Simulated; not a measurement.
cis-Zr(THF)2Cl4 (C8H16Cl4O2Zr). The state is a singlet with charge 0. Geometry PBE-D4/def2-SVP.

```xyz
31

C    -1.925   -0.233    0.039
C    -2.612   -1.513    0.499
C    -2.753   -1.272    2.007
C    -1.425   -0.612    2.357
C     1.681   -0.720   -0.654
C     1.978   -1.001   -2.122
C     2.514    0.354   -2.603
C     1.593    1.337   -1.891
Cl    2.252    3.437    0.883
Cl   -0.633    2.755    3.118
Cl    1.790    0.223    2.442
Cl   -1.001    2.826   -0.465
O    -1.053    0.136    1.151
O     1.258    0.677   -0.625
Zr    0.487    1.874    1.213
H    -1.295   -0.343   -0.864
H    -2.635    0.602   -0.134
H    -3.578   -1.674   -0.016
H    -1.968   -2.397    0.304
H    -3.596   -0.578    2.210
H    -2.925   -2.198    2.589
H    -1.476    0.112    3.193
H    -0.612   -1.339    2.562
H     0.865   -1.331   -0.221
H     2.572   -0.823   -0.003
H     2.699   -1.832   -2.249
H     1.049   -1.268   -2.668
H     3.563    0.495   -2.270
H     2.484    0.477   -3.703
H     2.059    2.310   -1.644
H     0.644    1.521   -2.434
```

In the def2 sets Zr takes a core potential; there is no spin–orbit coupling. B3LYP takes the VWN-RPA correlation. Single mean-field runs in def2-TZVP are fitted with def2-universal-jkfit.

**Question.** Estimate the orbital energies around the gap (eV) with PBE-D4/def2-SVP, PBE-D4/def2-TZVP, r2SCAN-D4/def2-TZVP, B3LYP-D4/def2-TZVP, PBE0-D4/def2-SVP.

**Answer.** 
```
orbital  PBE-D4/def2-SVP  PBE-D4/def2-TZVP  r2SCAN-D4/def2-TZVP  B3LYP-D4/def2-TZVP  PBE0-D4/def2-SVP
 HOMO−5            -7.01             -7.14                -7.50               -8.30             -8.54
 HOMO−4            -6.93             -6.99                -7.37               -8.20             -8.41
 HOMO−3            -6.83             -6.96                -7.32               -8.05             -8.26
 HOMO−2            -6.74             -6.88                -7.24               -7.94             -8.14
 HOMO−1            -6.58             -6.73                -7.08               -7.78             -7.99
   HOMO            -6.54             -6.69                -7.04               -7.74             -7.94
   LUMO            -2.33             -2.51                -2.42               -1.91             -1.61
 LUMO+1            -2.15             -2.33                -2.24               -1.75             -1.45
 LUMO+2            -2.10             -2.30                -2.20               -1.71             -1.38
 LUMO+3            -0.36             -0.70                -0.30               -0.23              0.45
 LUMO+4            -0.16             -0.48                -0.16                0.17              0.67
 LUMO+5             0.10             -0.27                -0.07                0.37              0.93
```

Wall time of the runs with 31 atoms in the input: PBE-D4/def2-TZVP single point, 5.5 s; PBE-D4/def2-SVP single point, 6.5 s; PBE0-D4/def2-SVP single point, 6.5 s; B3LYP-D4/def2-TZVP single point, 7.5 s; r2SCAN-D4/def2-TZVP single point, 7.5 s. They ran on one NVIDIA H100 GPU, with 2 threads of AMD EPYC 7R13. Launch command: `dft run in.yaml --threads 2 --pin off --events-out ev --progress --plain --max-ram 22528MiB --backend cuda --devices 0, --max-vram 18GiB`. The times give a sense of scale, and aren't a controlled comparison. The hosts and some GPUs were shared, and the program was a development build.
